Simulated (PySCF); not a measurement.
**J couplings in Cu(IH)(CN)**

Bonds: Cu1-C2 1.909 Å, Cu1-C11 1.875 Å, C2-N3 1.352 Å, C2-N6 1.351 Å, N3-C4 1.377 Å, C4-C5 1.359 Å, C5-N6 1.377 Å, C11-N12 1.165 Å. N3 carries H7; C4 carries H8; C5 carries H9; N6 carries H10.

Indirect spin–spin couplings were computed at PBE/pcJ-1 (pcSseg-1 on Cu) (spin–dipole term only in couplings to heteroatoms) (PySCF 2.14) on a PBE0-D3(BJ)/def2-SVP structure, for the isolated molecule, without vibrational or relativistic corrections. Couplings are averaged over pairs made equivalent by symmetry, fast rotation or ring inversion, so a value needn't be that of the named pair in this geometry, while other rotamers aren't included; one pair stands for each set, and the list holds those of at least 1.5 Hz over up to four bonds.

Isotopes: $^{13}$C, $^{1}$H, $^{15}$N.

| pair | bonds | J (Hz) |
| --- | --- | --- |
| N3, C4 | 1 | -7.9 |
| N3, H7 | 1 | ? |
| C4, C5 | 1 | ? |
| C4, H8 | 1 | 191.3 |
| C11, N12 | 1 | -6.1 |
| C2, C4 | 2 | -2.1 |
| C2, H7 | 2 | 13.4 |
| C2, C11 | 2 | 27.1 |
| N3, C5 | 2 | -4.7 |
| N3, H8 | 2 | ? |
| C4, H7 | 2 | ? |
| C4, H9 | 2 | ? |
| C2, H8 | 3 | 3.3 |
| N3, H9 | 3 | ? |
| N3, H10 | 3 | -7.3 |
| C4, H10 | 3 | 6.0 |
| H7, H8 | 3 | 2.7 |
| H8, H9 | 3 | 2.2 |
| H7, H9 | 4 | 1.8 |
| H7, H10 | 4 | 2.2 |

**Question.** Estimate the withheld couplings, with signs.

**Answer.** 
- $^{1}J$(N3,H7) = -99.0 Hz (bond length 1.012 Å)
- $^{1}J$(C4,C5) = 76.2 Hz (bond length 1.359 Å)
- $^{2}J$(N3,H8) = -3.7 Hz (angle at C4 123°)
- $^{2}J$(C4,H7) = 6.9 Hz (angle at N3 125°)
- $^{2}J$(C4,H9) = 12.8 Hz (angle at C5 131°)
- $^{3}J$(N3,H9) = -5.1 Hz (dihedral angle 180°)

Cost: the PBE/pcJ-1 Cu:pcSseg-1 indirect spin-spin coupling run behind this (12 atoms in its input) needed 3.2 min (wall time) on one thread of Intel Xeon at 2.5 GHz, with a peak memory of 1.4 GiB. The host was shared, so the time is rough.
